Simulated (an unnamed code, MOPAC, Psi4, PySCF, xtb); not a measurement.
Pair of molecules: GeH4O2 (SMILES [OH][GeH2][OH]) (first 7 atoms) with CH4 (SMILES C); geometry from B3LYP-D3(BJ)/def2-TZVP.
(charge 0, multiplicity 1):
```xyz
12

O      1.00359    -0.95433    -0.00969
Ge    -0.47691     0.02249    -0.24237
O     -0.30373     1.59505     0.58344
H      1.78806    -0.53920    -0.38304
H     -0.67766     0.40253    -1.71475
H     -1.57731    -0.84070     0.38618
H     -0.19936     1.50039     1.53633
C      0.38124    -0.11755     3.52916
H      0.55350    -0.65886     4.45810
H      0.85063     0.86416     3.60144
H      0.81379    -0.67141     2.69720
H     -0.69359    -0.00598     3.38229
```

```tsv
level	interaction energy (kcal/mol)	minus MP2/CBS(aug-cc-pVDZ, aug-cc-pVTZ) + ΔCCSD(T)/aug-cc-pVDZ	cost
GFN-FF	-0.74	1.05	-
AM1	-1.27	0.52	-
PM6	-0.80	0.99	-
PM7	-1.47	0.32	-
GFN2-xTB	-1.97	-0.18	-
HF/6-31G* (no counterpoise)	-0.20	1.58	-
HF/aug-cc-pVDZ	0.61	2.40	-
HF/aug-cc-pVTZ	0.57	2.35	-
PBE/def2-TZVPPD	-0.75	1.03	×1
PBE-D4/def2-TZVPPD	-2.02	-0.24	×1
BLYP/def2-TZVPPD	0.75	2.54	×1
BLYP-D3(BJ)/def2-TZVPPD	-1.75	0.04	×1
BP86/6-31G* (no counterpoise)	-0.52	1.27	-
revPBE/def2-TZVPPD	0.87	2.66	×0.9
revPBE-D3(BJ)/def2-TZVPPD	-1.83	-0.04	×0.9
r2SCAN-D3(BJ)/def2-TZVPPD	-1.99	-0.20	×2
B3LYP/6-31G*	0.03	1.82	-
B3LYP/6-31G* (no counterpoise)	-1.11	0.68	-
B3LYP/def2-TZVPPD	0.12	1.91	×1
B3LYP-D4/def2-TZVPPD	-1.79	-0.01	×1
PBE0/def2-TZVPPD	-0.75	1.03	×1
PBE0-D3(BJ)/def2-TZVPPD	-1.99	-0.21	×1
PBE0-D4/def2-TZVPPD	-1.93	-0.14	×1
BHLYP-D3(BJ)/def2-TZVPPD	-2.02	-0.23	×1
BHLYP-D4/def2-TZVPPD	-1.96	-0.17	×1
M06-2X/6-31G* (no counterpoise)	-2.68	-0.90	-
M06-2X/def2-TZVPPD	-2.01	-0.23	-
CAM-B3LYP-D4/def2-TZVPPD	-1.90	-0.11	×2
wB97X-V/def2-TZVPPD	-1.81	-0.03	×3
B2PLYP/def2-TZVPPD	-0.57	1.22	×3
B2PLYP-D3(BJ)/def2-TZVPPD	-1.59	0.19	×3
B2PLYP-D4/def2-TZVPPD	-1.52	0.27	×3
MP2/6-31G* (no counterpoise)	-1.95	-0.16	-
MP2/aug-cc-pVDZ	-1.17	0.62	-
MP2/aug-cc-pVTZ	-1.54	0.24	×0.9
SCS-MP2/aug-cc-pVDZ	-0.67	1.12	-
SCS-MP2/aug-cc-pVTZ	-1.00	0.78	-
CCSD(T)/aug-cc-pVDZ	-1.27	0.52	×6
MP2/CBS(aug-cc-pVDZ, aug-cc-pVTZ) + ΔCCSD(T)/aug-cc-pVDZ	-1.79	0.00	×7
SAPT0/aug-cc-pVDZ	-1.58	0.20	-
```

 The comparison column counts from a level with limits of its own.

The rows run from -2.68 (M06-2X/6-31G* (no counterpoise)) to 0.87 kcal/mol (revPBE/def2-TZVPPD). From aug-cc-pVDZ to aug-cc-pVTZ MP2 changes by -0.38. The dispersion term adds -1.27 in PBE-D4, -2.50 in BLYP-D3(BJ), -2.70 in revPBE-D3(BJ). The 8 functionals in def2-TZVPPD without D3 or D4 span 2.88, from M06-2X to revPBE.

Counterpoise-corrected where a basis set is named; no monomer relaxation. Rows marked so take none.

Correlated levels freeze the cores. Filled d and f shells under p-block atoms count as core. CBS(a, b) extrapolates the correlation energy as X⁻³ and adds the Hartree–Fock energy of set b. Rows in 6-31G* carry no dispersion term and start afresh at each structure (6-31G* with six Cartesian d functions); the Pople sets are all-electron and without relativity. MP2/6-31G* freezes PySCF's default core, which leaves 3d correlated. The state reached by AM1, PM6, PM7 isn't checked; PM7 holds dispersion and hydrogen-bond terms.

The values were computed with the unnamed code (Gaussian basis) for Hartree–Fock, density functionals and correlated methods; MOPAC for AM1, PM6, PM7 (differences of heats of formation); Psi4 for SAPT; PySCF for 6-31G* rows, M06-2X, the dispersion terms; xtb for the GFN methods. Values without a source in brackets are computed.

Costs are rough ratios of core time to PBE/def2-TZVPPD (about 24 s over the structures, on one shared machine); a dash marks a level with no comparable run of its own.

The unnamed code is a program for electronic structure.
